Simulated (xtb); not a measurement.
HfI₄, triplet, at a GFN2-xTB geometry (such geometries of metal compounds can be far from the true shape) (an excited state: Hf(IV) is d⁰, and the ground state is a closed-shell singlet).

Here is a job for xtb.
```
$ xtb coord --gfn 0 --uhf 2 --json

# file coord
$coord
     -0.0000000000       0.0000000000       0.0000000000  hf
      4.1120049299      -1.2872039951      -3.0637723745  i
      1.6770749793       0.8242184679       4.9457318193  i
     -2.2653797921       4.4043913494      -1.8497489496  i
     -3.5237001171      -3.9414058221      -0.0322105141  i
$end
```

Problem. Give the total energy at the level GFN0-xTB (xtb).

Solution. -31.431539 Ry

Problem. What partial charges in atom order does GFN0-xTB give?

Solution. Hf1 0.75, I2 -0.19, I3 -0.19, I4 -0.19, I5 -0.19
